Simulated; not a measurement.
Correlation energies from several functionals, in hartree. Species: Li+ [He]; Mo+ [Kr] 4d5; Rg [Rn] 5f14 6d10 7s1; Be [He] 2s2. Calculated with a radial shooting solver on a logarithmic mesh with Libxc functionals: non-relativistic Kohn-Sham, exchange-only B88, spin-polarised, spherical densities, point nucleus. Every spin shell is full or empty, so the densities are truly spherical. Functionals are evaluated on that one density, not self-consistently.

functional        Li+      Mo+       Rg         Be
PW92         -0.13414  -3.7953  -12.083   -0.22383
VWN5         -0.13479  -3.8129  -12.129   -0.22457
Wigner       -0.10135  -2.0726  -6.0188   -0.18329
Chachiyo     -0.13089  -3.7394  -11.964   -0.21866
LYP         -0.047682  -1.9962  -6.1959  -0.094907
PW91        -0.049944  -2.2437  -7.8450  -0.093521
AM05         -0.11682  -3.5245  -11.465   -0.19594
B95         -0.049902  -2.4969  -9.1854  -0.092262

Cost: 4 timed runs behind this needed 0.07 to 0.4 s of wall time each, on one thread (processor not recorded).
